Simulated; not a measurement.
Reactions of CH₄FGaS, SMILES `F[CH2][GaH][SH]`.

Gas-phase electronic energies from the program, PBE0-D4/def2-TZVP geometries. CCSD(T)/CBS adds triple-zeta CCSD(T) − MP2 to the extrapolated MP2 energy (def2 sets, frozen cores). This one scheme is used for every species. Elements past krypton have def2 core potentials. For Ga, Se, Sn outer-core shells are correlated without core-valence functions, which leaves a few kJ/mol of doubt a bond. Scalar relativity is left out up to krypton. Each species was taken in one conformer, which may not be the lowest.

| reaction | CCSD(T)/CBS(def2) (kJ/mol) |
| --- | --- |
| `F[CH2][GaH][SH]` + `B[SeH]` → `B[Se]CF` + `[SH][GaH2]` | 20 |
| `F[CH2][GaH][SH]` + `[SnH4]` → `F[CH2][GaH][SnH3]` + H₂S | 46 |
| `F[CH2][GaH][SH]` + `[SiH3]Cl` → `F[CH2][GaH][SiH2]Cl` + H₂S | 94 |
| `F[CH2][GaH][SH]` → `[CH]F` + `[SH][GaH2]` | ? |
| `F[CH2][GaH][SH]` + H–F → `[F][GaH][SH]` + `CF` | -110 |
| `F[CH2][GaH][SH]` + H₂ → `[SH][GaH2]` + `CF` | ? |
| `F[CH2][GaH][SH]` + CH₃OH → `C[O][GaH][SH]` + `CF` | ? |
| `F[CH2][GaH][SH]` + SiH₄ → `[SiH3][CH2][GaH][SH]` + H–F | -128 |
| `F[CH2][GaH][SH]` + H₂O → `[OH][GaH][SH]` + `CF` | -83 |

(1) Fill in the missing values. (Estimate.)

Largest T1 diagnostic: 0.018, for `[CH]F`.

Results:

(1) Computed: `F[CH2][GaH][SH]` → `[CH]F` + `[SH][GaH2]`: +377.5 kJ/mol; `F[CH2][GaH][SH]` + H₂ → `[SH][GaH2]` + `CF`: -41.1 kJ/mol; `F[CH2][GaH][SH]` + CH₃OH → `C[O][GaH][SH]` + `CF`: -83.3 kJ/mol.

Wall-clock times of runs on species here (2 to 11 atoms): PBE0-D4/def2-TZVP relaxation (20 runs), 0.15 s to 4.9 min each; PBE0-D4/def2-TZVP vibrational analysis (18 runs), 0.15 s to 5.2 min each. They ran on 2 to 4 threads of various AMD EPYC and Arm Neoverse processors (where recorded). Some hosts were shared, and the program was a development build.
